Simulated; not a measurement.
Reactions of C$_{2}$H$_{3}$NSe (`NC#C[SeH]`).

Calculated with an electronic-structure code (gas phase, PBE0-D4/def2-TZVP geometries, no zero-point term in ΔE). CBS: MP2 limit from def2 TZ/QZ plus the TZ coupled-cluster correction, frozen cores. This one scheme is used for every species. Functionals use def2-TZVPP. def2 core potentials past Kr. For Ge, In, Se outer-core shells are correlated without core-valence functions, which leaves a few kJ/mol of doubt a bond. Scalar relativity is left out up to krypton. One conformer a species, not always the lowest.

```csv
reaction,CCSD(T)/CBS(def2) (kJ/mol)
`NC#C[SeH]` + CH₃OH → `COC#CN` + H₂Se,61
`NC#C[SeH]` + `O=CC[SiH3]` → `O=CC([SiH3])[SeH]` + `C#CN`,?
`NC#C[SeH]` + `[BH2][GeH]([CH3])[F]` → `[CH3][GeH]([F])[SeH]` + `BC#CN`,-203
`NC#C[SeH]` + `[Cl][InH][Cl]` → `[Cl][In]([Cl])[SeH]` + `C#CN`,-148
`NC#C[SeH]` + `N=C=CF` → `N=C=C(F)[SeH]` + `C#CN`,0
`NC#C[SeH]` + `[Cl][GeH]([Cl])[Cl]` → `[Cl][Ge]([Cl])([Cl])[SeH]` + `C#CN`,?
`NC#C[SeH]` + `[F][AlH][F]` → `[F][Al]([F])[SeH]` + `C#CN`,?
`NC#C[SeH]` + `N=C(N)[SiH2]Cl` → `N=C([SeH])[SiH2]Cl` + `NC#CN`,43
`NC#C[SeH]` + `C#CSC` → `CSC#C[SeH]` + `C#CN`,-4
`NC#C[SeH]` + BH₃ → `BC#CN` + H₂Se,-128
```

Problem. Fill in the missing values. (Estimate.)

Solution. Computed: `NC#C[SeH]` + `O=CC[SiH3]` → `O=CC([SiH3])[SeH]` + `C#CN`: +0.7 kJ/mol; `NC#C[SeH]` + `[Cl][GeH]([Cl])[Cl]` → `[Cl][Ge]([Cl])([Cl])[SeH]` + `C#CN`: -97.2 kJ/mol; `NC#C[SeH]` + `[F][AlH][F]` → `[F][Al]([F])[SeH]` + `C#CN`: -153.6 kJ/mol.

Largest T1 diagnostic: 0.015, for `BC#CN`.

Wall times of runs on species here (3 to 11 atoms): PBE0-D4/def2-TZVPP single point (24 runs), 0.45 to 7 s each; PBE0-D4/def2-TZVP relaxation (24 runs), 2 to 67 s each; CCSD(T)/def2-TZVPP single point (24 runs), 0.85 s to 5.5 min each; PBE0-D4/def2-TZVP vibrational analysis (19 runs), 3.5 s to 3 min each. They ran on 2 to 4 threads of various AMD EPYC, Arm Neoverse and Intel Xeon processors (where recorded). Some hosts were shared, so the times are rough. The program was a development build.
